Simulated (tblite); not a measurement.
Species: C₂H₁₁NOSi₄.
Z-matrix (Å and degrees, GFN2-xTB geometry), rows numbered from 1:
```
O 
C   1  1.2168
N   2  1.3253  1  123.27
Si  3  1.7903  2  117.57  1    -1.61
C   4  1.9113  3  104.68  2   -75.33
Si  5  1.9284  4  114.73  3    77.28
Si  6  2.3241  5  105.41  4    34.20
Si  4  2.3247  3  106.69  2    37.38
H   2  1.1050  1  121.03  3   179.57
H   3  1.0058  2  117.96  1   179.73
H   4  1.4751  3   97.35  2   171.96
H   5  1.0903  4  110.45  3   -46.67
H   5  1.0907  4  108.09  3  -161.99
H   6  1.4759  5  105.64  4   157.87
H   6  1.4674  5  107.71  4   -91.27
H   7  1.4802  6  111.43  5   102.45
H   7  1.4652  6  114.21  5  -141.74
H   8  1.4798  4  108.55  3   147.01
H   8  1.4691  4  112.00  3    34.63
```

Level: GFN2-xTB in tblite, geometry and Hessian alike; calculated harmonic values, unscaled, isolated species. Against measured fundamentals such values can be off by several per cent, at times by over 20. Modes of hydrogen on silicon can be 10 to 20 % off. One conformer, not necessarily the lowest.

Harmonic wavenumbers (cm⁻¹): 45.0, 70.5, 92.1, 125.0, 159.3, 175.5, 209.7, 253.5, 304.1, 349.3, 374.9, 408.1, 421.8, 427.9, 450.3, 484.6, 492.1, 514.2, 536.6, 569.3, 576.1, 602.9, 629.0, 642.5, 668.6, 695.7, 723.5, 768.2, 778.0, 823.2, 838.7, 857.1, 932.2, 1003.5, 1116.2, 1173.7, 1358.4, 1384.9, 1464.0, 1705.6, 2085.5, 2096.2, 2132.8, 2137.8, 2180.8, 2211.0, 2218.1, 2782.9, 2964.2, 2974.6, 3477.9.

A = 1261, B = 960.3, C = 840.6 MHz; mass 176.992 u (most abundant isotopes); point group C1, symmetry number 1.

Zero-point energy?

½Σν̃ = 26234 cm⁻¹ = 313.83 kJ/mol.

What is S at 298.15 K and 1 bar for an ideal gas of classical rigid rotors and harmonic oscillators?

Translation 173.41, rotation 126.09, vibration 161.94: S = 461.4 J/(mol K).

And Cp and H(298.15 K) − H(0)?

Cp = 213.34 J/(mol K), of which vibrations give 180.08 (their classical limit is 51 R = 424.0); H(298.15 K) − H(0) = 36.49 kJ/mol without the zero-point energy, 26.58 from vibrations.

How do the functions run with temperature in this model?

```tsv
T (K)	S (J/(mol K))	Cp (J/(mol K))	H − H(0) (kJ/mol)	G − H(0) (kJ/mol)	ln q(vib)
50	254.9	58.8	2.16	-10.58	0.58
100	305.0	89.4	5.86	-24.64	1.98
373.15	513.0	245.8	53.76	-137.65	11.45
500	590.9	286.7	87.67	-207.78	15.89
750	718.1	340.0	166.55	-372.02	23.95
1000	820.9	373.7	256.06	-564.81	31.07
```

q(vib) and H(0) count from the zero-point level.

Blend soft modes into free rotors: weight 1/[1 + (100 cm⁻¹/ν̃)⁴] for the oscillator and the rest for a rotor with moment μB/(μ + B), μ = h/(8π²ν), B = 10⁻⁴⁴ kg m². What vibrational entropy results?

151.14 J/(mol K) in place of 161.94, which changes −T·S at 298.15 K by +3.22 kJ/mol.

Which modes carry the vibrational entropy at 298.15 K?

45.0 cm⁻¹: 21.03; 70.5 cm⁻¹: 17.32; 92.1 cm⁻¹: 15.12; 125.0 cm⁻¹: 12.64; 159.3 cm⁻¹: 10.70; 175.5 cm⁻¹: 9.94 J/(mol K); the other 45 give 75.18 together.

Hindered rotation and anharmonicity are outside this model. Other conformers, if any are populated, would add a mixing term that is left out. The structure is chiral; the term R ln 2 for an equal mix with its mirror image is left out.

Run time: the GFN2-xTB harmonic vibrations run behind this (19 atoms in its input) took 1.2 s on one thread of Arm Neoverse V1, with a peak memory of 0.18 GiB. The host was shared, so the time is rough.
